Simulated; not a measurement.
OsCO tetrapyrazinoporphyrazine (C₂₅H₈N₁₆OOs). The state is a singlet with charge 0. Geometry r2SCAN-D4/def2-SVP.

Cartesian coordinates in Å:
```
C 1.5680 -1.4898 -6.0961
C 1.9811 -0.1393 -6.1561
N 1.8831 0.7011 -5.1236
C 1.3677 0.1434 -4.0299
C 0.9540 -1.2078 -3.9701
N 1.0428 -2.0454 -5.0017
C 0.4521 -1.4458 -2.6174
N -0.0372 -2.5903 -2.1799
C -0.5294 -2.8127 -0.9759
N -0.6092 -1.9227 0.0789
C -1.2092 -2.5099 1.1773
N -1.4658 -1.9540 2.3460
C -1.2193 -0.7009 2.6775
N -0.6197 0.2737 1.9015
C -0.5526 1.4757 2.5812
N -0.0651 2.6208 2.1435
C 0.4300 2.8424 0.9409
N 0.5726 1.9337 -0.0910
C 1.1096 2.5392 -1.2116
N 1.3633 1.9836 -2.3813
C 1.1185 0.7301 -2.7134
N 0.5836 -0.2629 -1.9144
C 1.3482 3.9429 -0.8769
N 1.8615 4.9178 -1.6246
C 1.9480 6.0887 -0.9894
C 1.5261 6.2772 0.3464
N 1.0031 5.3011 1.0922
C 0.9262 4.1314 0.4597
C -1.1383 1.2613 3.9041
N -1.2871 2.1158 4.9145
C -1.8573 1.5729 5.9927
C -2.2709 0.2225 6.0520
N -2.1287 -0.6305 5.0350
C -1.5522 -0.0898 3.9635
C -1.5286 -3.8899 0.8136
N -2.1019 -4.8474 1.5402
C -2.2306 -6.0058 0.8894
C -1.8080 -6.1939 -0.4463
N -1.2416 -5.2304 -1.1762
C -1.1063 -4.0778 -0.5230
H 1.6743 -2.1316 -6.9793
H 2.4054 0.2602 -7.0853
H 2.3703 6.9306 -1.5515
H 1.6235 7.2649 0.8135
H -2.0015 2.2251 6.8627
H -2.7336 -0.1660 6.9674
H -2.6899 -6.8374 1.4376
H -1.9413 -7.1706 -0.9274
Os 0.1582 -0.0458 0.0563
C 1.7995 -0.5245 0.6399
O 2.8549 -0.8332 1.0152
```

In the def2 sets Os takes a core potential; there is no spin–orbit coupling. B3LYP takes the VWN-RPA correlation. Single mean-field runs in def2-SVP, def2-mTZVP are fitted with def2-universal-jkfit.

Task: Estimate the orbital energies around the gap (eV) with LDA (SPW92)/def2-SVP, r2SCAN-D4/def2-SVP, r2SCAN-D4/def2-mTZVP, B3LYP-D4/def2-SVP, PBE0-D4/def2-SVP.

Result: 
```json
{"orbital": "HOMO−13", "LDA (SPW92)/def2-SVP": "-7.60", "r2SCAN-D4/def2-SVP": "-7.76", "r2SCAN-D4/def2-mTZVP": "-7.77", "B3LYP-D4/def2-SVP": "-8.25", "PBE0-D4/def2-SVP": "-8.63"}
{"orbital": "HOMO−12", "LDA (SPW92)/def2-SVP": "-7.40", "r2SCAN-D4/def2-SVP": "-7.41", "r2SCAN-D4/def2-mTZVP": "-7.50", "B3LYP-D4/def2-SVP": "-8.25", "PBE0-D4/def2-SVP": "-8.63"}
{"orbital": "HOMO−11", "LDA (SPW92)/def2-SVP": "-7.38", "r2SCAN-D4/def2-SVP": "-7.40", "r2SCAN-D4/def2-mTZVP": "-7.50", "B3LYP-D4/def2-SVP": "-8.25", "PBE0-D4/def2-SVP": "-8.55"}
{"orbital": "HOMO−10", "LDA (SPW92)/def2-SVP": "-7.10", "r2SCAN-D4/def2-SVP": "-7.40", "r2SCAN-D4/def2-mTZVP": "-7.41", "B3LYP-D4/def2-SVP": "-8.10", "PBE0-D4/def2-SVP": "-8.49"}
{"orbital": "HOMO−9", "LDA (SPW92)/def2-SVP": "-7.10", "r2SCAN-D4/def2-SVP": "-7.39", "r2SCAN-D4/def2-mTZVP": "-7.37", "B3LYP-D4/def2-SVP": "-7.86", "PBE0-D4/def2-SVP": "-8.17"}
{"orbital": "HOMO−8", "LDA (SPW92)/def2-SVP": "-7.00", "r2SCAN-D4/def2-SVP": "-7.27", "r2SCAN-D4/def2-mTZVP": "-7.35", "B3LYP-D4/def2-SVP": "-7.81", "PBE0-D4/def2-SVP": "-8.11"}
{"orbital": "HOMO−7", "LDA (SPW92)/def2-SVP": "-6.47", "r2SCAN-D4/def2-SVP": "-6.45", "r2SCAN-D4/def2-mTZVP": "-6.50", "B3LYP-D4/def2-SVP": "-7.27", "PBE0-D4/def2-SVP": "-7.60"}
{"orbital": "HOMO−6", "LDA (SPW92)/def2-SVP": "-6.46", "r2SCAN-D4/def2-SVP": "-6.45", "r2SCAN-D4/def2-mTZVP": "-6.46", "B3LYP-D4/def2-SVP": "-7.17", "PBE0-D4/def2-SVP": "-7.50"}
{"orbital": "HOMO−5", "LDA (SPW92)/def2-SVP": "-6.15", "r2SCAN-D4/def2-SVP": "-6.35", "r2SCAN-D4/def2-mTZVP": "-6.46", "B3LYP-D4/def2-SVP": "-7.17", "PBE0-D4/def2-SVP": "-7.50"}
{"orbital": "HOMO−4", "LDA (SPW92)/def2-SVP": "-6.06", "r2SCAN-D4/def2-SVP": "-6.25", "r2SCAN-D4/def2-mTZVP": "-6.38", "B3LYP-D4/def2-SVP": "-7.14", "PBE0-D4/def2-SVP": "-7.47"}
{"orbital": "HOMO−3", "LDA (SPW92)/def2-SVP": "-5.98", "r2SCAN-D4/def2-SVP": "-6.25", "r2SCAN-D4/def2-mTZVP": "-6.38", "B3LYP-D4/def2-SVP": "-6.88", "PBE0-D4/def2-SVP": "-7.17"}
{"orbital": "HOMO−2", "LDA (SPW92)/def2-SVP": "-5.98", "r2SCAN-D4/def2-SVP": "-6.22", "r2SCAN-D4/def2-mTZVP": "-6.33", "B3LYP-D4/def2-SVP": "-6.88", "PBE0-D4/def2-SVP": "-7.17"}
{"orbital": "HOMO−1", "LDA (SPW92)/def2-SVP": "-5.96", "r2SCAN-D4/def2-SVP": "-6.03", "r2SCAN-D4/def2-mTZVP": "-6.03", "B3LYP-D4/def2-SVP": "-6.72", "PBE0-D4/def2-SVP": "-7.07"}
{"orbital": "HOMO", "LDA (SPW92)/def2-SVP": "-5.82", "r2SCAN-D4/def2-SVP": "-5.92", "r2SCAN-D4/def2-mTZVP": "-5.94", "B3LYP-D4/def2-SVP": "-6.22", "PBE0-D4/def2-SVP": "-6.42"}
{"orbital": "LUMO", "LDA (SPW92)/def2-SVP": "-4.35", "r2SCAN-D4/def2-SVP": "-4.16", "r2SCAN-D4/def2-mTZVP": "-4.17", "B3LYP-D4/def2-SVP": "-3.63", "PBE0-D4/def2-SVP": "-3.62"}
{"orbital": "LUMO+1", "LDA (SPW92)/def2-SVP": "-4.35", "r2SCAN-D4/def2-SVP": "-4.15", "r2SCAN-D4/def2-mTZVP": "-4.17", "B3LYP-D4/def2-SVP": "-3.63", "PBE0-D4/def2-SVP": "-3.62"}
{"orbital": "LUMO+2", "LDA (SPW92)/def2-SVP": "-3.58", "r2SCAN-D4/def2-SVP": "-3.24", "r2SCAN-D4/def2-mTZVP": "-3.35", "B3LYP-D4/def2-SVP": "-2.58", "PBE0-D4/def2-SVP": "-2.44"}
{"orbital": "LUMO+3", "LDA (SPW92)/def2-SVP": "-3.44", "r2SCAN-D4/def2-SVP": "-3.20", "r2SCAN-D4/def2-mTZVP": "-3.23", "B3LYP-D4/def2-SVP": "-2.50", "PBE0-D4/def2-SVP": "-2.42"}
{"orbital": "LUMO+4", "LDA (SPW92)/def2-SVP": "-3.09", "r2SCAN-D4/def2-SVP": "-2.82", "r2SCAN-D4/def2-mTZVP": "-2.88", "B3LYP-D4/def2-SVP": "-2.07", "PBE0-D4/def2-SVP": "-1.99"}
{"orbital": "LUMO+5", "LDA (SPW92)/def2-SVP": "-3.08", "r2SCAN-D4/def2-SVP": "-2.82", "r2SCAN-D4/def2-mTZVP": "-2.88", "B3LYP-D4/def2-SVP": "-2.07", "PBE0-D4/def2-SVP": "-1.98"}
```

Run times: 5 timed runs behind this (inputs of 51 atoms) took 4.8 to 7 s of wall time each (median 6 s), on one NVIDIA H100 GPU, with 2 threads of AMD EPYC 7R13. Of these: B3LYP-D4/def2-SVP single point, 4.8 s; PBE0-D4/def2-SVP single point, 5 s; r2SCAN-D4/def2-SVP single point, 6 s; r2SCAN-D4/def2-mTZVP single point, 7 s. Launch command: `dft run in.yaml --threads 2 --pin off --events-out ev --progress --plain --max-ram 20480MiB --backend cuda --devices 0, --max-vram 18GiB`. The times give a sense of scale, and aren't a controlled comparison. The hosts and some GPUs were shared with other jobs. The program was a development build.
